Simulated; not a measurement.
`[CH3][AlH][Zn][CH3]` + `[NH2][AlH2]` → `[CH3][AlH][NH][AlH2]` + `[CH3][ZnH]`  (cleavage of the Al–Zn bond)

Program: an electronic-structure code. Geometries: PBE0-D4/def2-TZVP. ΔE: electronic, gas phase. CBS: MP2 limit from def2 TZ/QZ plus the TZ coupled-cluster correction, frozen cores. This one scheme is used for every species. DFT in def2-TZVPP. Scalar relativity is left out up to krypton. One conformer a species, not always the lowest.

`[CH3][AlH][Zn][CH3]`:

```xyz
11

C     2.379    1.305   -0.407
Al    1.254    0.262    0.819
Zn   -1.036   -0.604    0.255
C    -2.828   -1.281   -0.189
H     2.561    2.301    0.014
H     3.364    0.837   -0.513
H     1.956    1.436   -1.405
H     1.908   -0.005    2.259
H    -3.204   -0.826   -1.110
H    -3.542   -1.059    0.610
H    -2.814   -2.365   -0.333
```

`[NH2][AlH2]`:

```xyz
6

N    -0.514   -0.651   -0.438
Al    0.454    0.575    0.387
H    -1.490   -0.828   -0.263
H    -0.170   -1.273   -1.151
H    -0.258    1.466    1.485
H     1.978    0.711   -0.020
```

`[CH3][AlH][NH][AlH2]`:

Z-matrix (Å, degrees):
```
C
Al 1 1.947
H 1 1.095 2 110.8
H 1 1.095 2 110.8 3 117.7
H 1 1.092 2 112.9 3 -121.1
N 2 1.792 1 120.3 3 120.9
H 2 1.590 1 122.7 3 -59.0
Al 6 1.782 2 131.1 1 -0.0
H 6 1.014 2 114.3 1 -180.0
H 8 1.584 6 118.0 2 0.1
H 8 1.586 6 119.3 2 -179.9
```

`[CH3][ZnH]`:

```xyz
6

C     0.665    0.042   -0.241
Zn   -1.157   -0.072    0.420
H     1.230   -0.861    0.007
H     0.681    0.159   -1.328
H     1.188    0.896    0.196
H    -2.607   -0.163    0.946
```

```json
{"level": "r2SCAN", "ΔE (kcal/mol)": "-19.4"}
{"level": "MP2/def2-TZVPP", "ΔE (kcal/mol)": "-21.8"}
```

Task: What does CCSD(T)/CBS give? (An estimate is asked.)

Result: Computed: -18.7 kcal/mol. The listed levels differ from it by -0.7, -3.1 kcal/mol.

Largest T1 diagnostic among the species: 0.014.

From PBE to PBE0 (25 % exact exchange), in def2-TZVPP and without D4, ΔE moves by −0.7 kcal/mol. Leaving LDA and LC-ωPBE aside and taking each functional with its dispersion term where it has one, the values, not all of them listed here, spread over 4.7 kcal/mol, from B97M-V to PBE-D4. LDA lies −2.7 kcal/mol from PBE without D4.

CCSD(T)/CBS has its own doubt, a few kJ/mol, so smaller differences from it don't rank the levels.

Wall-clock times of runs on species here (6 to 11 atoms): PBE-D4/def2-TZVPP single point (4 runs), 0.9 to 4.3 s each on 2 to 4 threads; PBE0-D4/def2-TZVPP single point (4 runs), 1 to 4.8 s each on 2 to 4 threads; LC-wPBE/def2-TZVPP single point (4 runs), 0.9 to 4.3 s each on 2 to 4 threads; PBE0-D4/def2-TZVP relaxation (4 runs), 3.7 to 70 s each on 2 to 4 threads; PBE0-D4/def2-TZVP vibrational analysis (4 runs), 20 s to 3.6 min each on 2 to 4 threads; CCSD(T)/def2-TZVPP single point (2 runs), 8 s to 8.9 min each on 2 threads. They ran on various AMD EPYC and Arm Neoverse processors (where recorded). Some hosts were shared, and the program was a development build.
